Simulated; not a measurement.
Starting geometry of a relaxation: [Ta(O)F3]+ (intended: bonds Ta1–O2, Ta1–F3, Ta1–F4, Ta1–F5), every atom displaced at random, sigma 0.10 A.

```xyz
5

Ta     0.1555     0.0376     0.1477
O      1.1781     0.5073    -1.2624
F      0.8963    -0.8523     1.0539
F     -1.3766    -1.0816    -0.7900
F     -0.8533     1.3890     0.8509
```
Charge +1, spin multiplicity 2.

**Question.** Does this structure survive relaxation with PBE/def2-TZVP with def2 ECPs, unrestricted as run, and what comes out?

**Answer.** After 7 energy evaluations the energy has fallen by 123.7 kcal/mol and the intended bonds are there. The end point (Cs): minimum.

Final geometry:
```xyz
5

Ta    -0.0180    -0.0240     0.0433
O      1.1581     0.5985    -1.3045
F      0.9950    -0.9814     1.2203
F     -1.3161    -1.0216    -0.7622
F     -0.8190     1.4286     0.8032
```

At the end point <S²> = 0.75. Spin–orbit coupling is left out, which matters for heavy atoms. The multiplicity was held at 2; other spin states were not compared, and one may lie lower. Bonds are judged by distance (1.2 times the sum of covalent radii, 1.32 for bridging hydrogen, 1.5 where pieces are held stiffly; atoms across a flat four-ring of two O, N, S or halogen bridges, and doubly bridged s-block atoms, are not joined).
